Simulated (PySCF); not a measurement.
Al(Me)2(SMe) (C3H9AlS), SMILES C[S][Al]([CH3])[CH3].

Coordinates come from a PBE-D3(BJ)/def2-SVP optimisation. The structure was generated by enumeration; whether it is a known compound was not checked. One conformer was computed; it need not be the lowest.

Two levels are set side by side: TDDFT-PBE/def2-SVPD (PySCF) and TDDFT-PBE0/def2-SVPD (PySCF). Vertical, same geometry. The lowest singlet is HOMO→LUMO+1 99 % with PBE and HOMO→LUMO 94 % with the other functional; states are paired by order. Differences are taken from unrounded values.

| quantity | TDDFT-PBE |
|---|---|
| lowest singlet excitation (eV) | 4.89 |
| lowest triplet excitation (TDA) (eV) | 4.21 |
| first bright state (f over 0.05) (eV) | 5.01 |
| its oscillator strength | 0.07 |

Task: These are the TDDFT-PBE values. What does TDDFT-PBE0 give? (An estimate is asked for; the answer gives what the named calculation found.)

Result: 
```json
[
 {"quantity": "lowest singlet excitation (eV)", "TDDFT-PBE0": "5.53", "TDDFT-PBE minus TDDFT-PBE0": "-0.64"},
 {"quantity": "lowest triplet excitation (TDA) (eV)", "TDDFT-PBE0": "4.67", "TDDFT-PBE minus TDDFT-PBE0": "-0.46"},
 {"quantity": "first bright state (f over 0.05) (eV)", "TDDFT-PBE0": "5.53", "TDDFT-PBE minus TDDFT-PBE0": "-0.52"},
 {"quantity": "its oscillator strength", "TDDFT-PBE0": "0.08", "TDDFT-PBE minus TDDFT-PBE0": "-0.01"}
]
```

Functionals without exact exchange tend to place singlet excitations lower, as here. Differences between two approximate levels are no errors against the true value.

Rough cost on one machine, each run with all the roots and properties that it gave: TDDFT-PBE0 against TDDFT-PBE about 4 times.
